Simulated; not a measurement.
The gradient vanishes at this geometry of B2H2 (point group D2h).

```xyz
4

B      0.0000     0.0000    -0.7722
B      0.0000     0.0000     0.7722
H      1.0590     0.0000     0.0000
H     -1.0590     0.0000     0.0000
```
Charge 0, spin multiplicity 1.

### Question
Is this stationary point a minimum or a saddle point for PBE-D3(BJ)/def2-TZVP, restricted as run? Give the evidence from the Hessian.

### Answer
First-order saddle, 1171i cm⁻¹. Vibrational wavenumbers (cm⁻¹): 1171i, 870, 1183, 1756, 2283, 2298. The lowest imaginary mode moves mainly H4, H3. Stepping along it and relaxing lowers the energy by 23.1 kcal/mol: the network is kept, and the end is three-dimensional, 5 bonds (2 B with 3 neighbours, 2 H with 2 neighbours) (that point against this one: B–H 1.39 against 1.31 Å; sorted bond angles differing by up to 27°; H–B–B–H torsions 102° against 180°), and the point group is then C2v (minimum). The finite-difference Hessian keeps the D3 coordination weights fixed. A cis-bent start ends at linear H–B=B–H (D∞h), 23.8 kcal/mol lower than the C2v minimum. That too is a restricted closed-shell singlet; the ground state of linear HBBH is a triplet, which was not run.
